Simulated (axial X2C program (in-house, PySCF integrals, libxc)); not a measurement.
**NBkN⁺: the levels of the configuration f(δφ)4 f(π)0**

Calculated with an in-house all-electron X2C program for linear molecules (integrals from PySCF): two-component X2C with atomic mean-field Coulomb and Gaunt terms, basis N dyall-v2z, Bk dyall-v2z (cores contracted in-house). Orbitals come from Hartree–Fock averaged over the configuration Bk f(δφ)4 f(π)0; CI then distributes these electrons over the f(δφ), f(π) shells of Bk.

N–Bk–N held linear, both bonds 1.593 Å (near the minimum of the configuration average).

Active spinors (ω > 0):

```csv
shell,ω,ε (eV),character
f(δφ),5/2,-13.20,100% Bk f
f(δφ),3/2,-13.00,97% Bk f
f(δφ),5/2,-11.85,100% Bk f
f(δφ),7/2,-11.58,100% Bk f
f(π),1/2,-4.68,"36% Bk p, 34% Bk f, 30% N p"
f(π),3/2,3.52,"76% Bk f, 12% N p, 11% Bk p"
```

Lowest levels of this model:

| Ω | energy (cm⁻¹) | g∥ | configuration |
| --- | --- | --- | --- |
| 0 | 0 | 0.00 | 100% f(δφ)4 |
| 1 | 2627 | 3.90 | 100% f(δφ)4 |
| 2 | 5119 | 7.81 | 100% f(δφ)4 |
| 0 | 15520 | 0.00 | 100% f(δφ)4 |
| 5 | 16740 | 10.03 | 100% f(δφ)4 |
| 4 | 17119 | 7.21 | 100% f(δφ)4 |
| 6 | 19731 | 13.11 | 100% f(δφ)4 |
| 0 | 21566 | 0.00 | 99% f(δφ)4 |
| 5 | 21794 | 9.93 | 100% f(δφ)4 |
| 0 | 23216 | 0.00 | 99% f(δφ)4 |
| 1 | 23258 | 3.48 | 100% f(δφ)4 |
| 10 | 23471 | 20.07 | 100% f(δφ)4 |
| 4 | 23578 | 6.95 | 100% f(δφ)4 |
| 6 | 24017 | 12.86 | 100% f(δφ)4 |
| 7 | 25436 | 15.93 | 100% f(δφ)4 |
| 5 | 25973 | 10.19 | 100% f(δφ)4 |
| 3 | 26411 | 4.07 | 99% f(δφ)4 |
| 1 | 27194 | 3.61 | 99% f(δφ)4 |
| 2 | 27745 | 5.78 | 99% f(δφ)4 |

g∥ is the magnitude of 2⟨Lz + ge Sz⟩ for the +Ω component.

This point took 2.2 s on 1 thread of Arm Neoverse V2, on a shared host.

Dynamic correlation is missing, so gaps between terms are too wide and other configurations may lie lower; the lowest level listed is that of this model, not necessarily the ground state. At most 6 roots were kept for each Ω > 0 (twice that for Ω = 0) within 3.5 eV of the lowest, so higher up levels can be missing between those listed; levels with Ω > 0 are doubly degenerate and listed once, Ω = 0 levels singly. Some active spinors are only partly of the character that their shell is named for, so the shell names and counts are nominal. States that fill the shells left empty in the average are placed too high. Along the bond the averaged SCF switches between close solutions, so this one may not be the lowest. The molecule was held linear; bending was not examined.
